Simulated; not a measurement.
Reactions of `[SiH3][SiH2][SiH2][GeH3]`.

Gas-phase electronic energies from the program, PBE0-D4/def2-TZVP geometries. CBS: MP2 limit from def2 TZ/QZ plus the TZ coupled-cluster correction, frozen cores. This one scheme is used for every species. Open shells (•) are unrestricted, without spin–orbit coupling. For Ga, Ge outer-core shells are correlated without core-valence functions, which leaves a few kJ/mol of doubt a bond. Scalar relativity is left out up to krypton. One conformer a species, not always the lowest. Close contacts that the SMILES don't draw, and that count in the energies: H···Al 2.01 Å in `[AlH2][SiH2][SiH2][SiH3]`; Ga···O 2.32 Å in `C[CH](O)[GaH2]`; O···Ga 2.40 Å in `C[CH]([GaH2])O[SiH2][GeH3]`.

```
                                                                               reaction  CCSD/CBS(def2) (eV)  HF/CBS(def2) (eV)  CCSD(T)/CBS(def2) (eV)
              `[SiH3][SiH2][SiH2][GeH3]` + `[AlH3]` → `[AlH2][SiH2][SiH2][SiH3]` + GeH₄                 0.02               0.19                   -0.02
              `[SiH3][SiH2][SiH2][GeH3]` + `O=CO` → `O=CO[SiH2][SiH3]` + `[SiH3][GeH3]`                -0.66              -0.91                   -0.63
                         `[SiH3][SiH2][SiH2][GeH3]` → `[GeH3]`• + `[SiH2][SiH2][SiH3]`•                 3.26               2.22                    3.34
                            `[SiH3][SiH2][SiH2][GeH3]` + H₂ → `[SiH3][GeH3]` + disilane                -0.11              -0.47                   -0.04
                          `[SiH3][SiH2][SiH2][GeH3]` + H₂ → `[SiH3][SiH2][GeH3]` + SiH₄                -0.17              -0.50                   -0.11
`[SiH3][SiH2][SiH2][GeH3]` + `C[CH](O)[GaH2]` → `C[CH]([GaH2])O[SiH2][GeH3]` + disilane                -0.76              -1.04                   -0.71
                          `[SiH3][SiH2][SiH2][GeH3]` + H₂O → `O[SiH2][GeH3]` + disilane                -0.67              -1.02                   -0.61
                          `[SiH3][SiH2][SiH2][GeH3]` + H–F → `F[SiH2][GeH3]` + disilane                -1.11              -1.53                   -1.05
          `[SiH3][SiH2][SiH2][GeH3]` + `N=CCF` → `FC/C=N\[SiH3]` + `[SiH3][SiH2][GeH3]`                -0.17              -0.37                   -0.15
    `[SiH3][SiH2][SiH2][GeH3]` + `OC[SiH2]S` → `[SiH3]OC[SiH2]S` + `[SiH3][SiH2][GeH3]`                -0.84              -1.10                   -0.81
```

Largest T1 diagnostic: 0.016, for `O=CO`.

Wall-clock times of runs on species here (2 to 17 atoms): PBE0-D4/def2-TZVP relaxation (23 runs), 0.15 to 89 s each on 2 to 8 threads, plus one NVIDIA H100 GPU for 2 of the runs; PBE0-D4/def2-TZVP vibrational analysis (21 runs), 0.15 s to 4.9 min each on 2 to 8 threads, plus one NVIDIA H100 GPU for one of the runs. They ran on various AMD EPYC and Arm Neoverse processors (where recorded). Some hosts and some GPUs were shared, so the times are rough. The program was a development build.
